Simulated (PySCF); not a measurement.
C₂H₃N. Atoms are numbered in the order given.

```xyz
6

C      0.0000     0.0000    -1.1739
C      0.0000     0.0000     0.2805
N      0.0000     0.0000     1.4298
H      0.8864     0.5118    -1.5495
H      0.0000    -1.0235    -1.5495
H     -0.8864     0.5118    -1.5495
```
Charge 0, spin multiplicity 1.

The structure is a stationary point at B3LYP-D3(BJ)/def2-TZVP.

Calculation: CAM-B3LYP/def2-TZVPD in PySCF.

ESP charges are fitted to the potential on shells at 1.4 to 2.0 van der Waals radii. Atomic charges (e):

| atom | IAO | meta-Löwdin | ESP fit |
|---|---|---|---|
| C1 | (withheld) | -0.35 | -0.60 |
| C2 | (withheld) | 0.12 | 0.51 |
| N3 | (withheld) | -0.24 | -0.52 |
| H4 | (withheld) | 0.16 | 0.21 |
| H5 | (withheld) | 0.16 | 0.21 |
| H6 | (withheld) | 0.16 | 0.21 |

**Question.** Fill in the missing entries. (The exact figures need the calculation; the answer reports its results.)

**Answer.** 
- C1, IAO: -0.46
- C2, IAO: 0.15
- N3, IAO: -0.26
- H4, IAO: 0.19
- H5, IAO: 0.19
- H6, IAO: 0.19
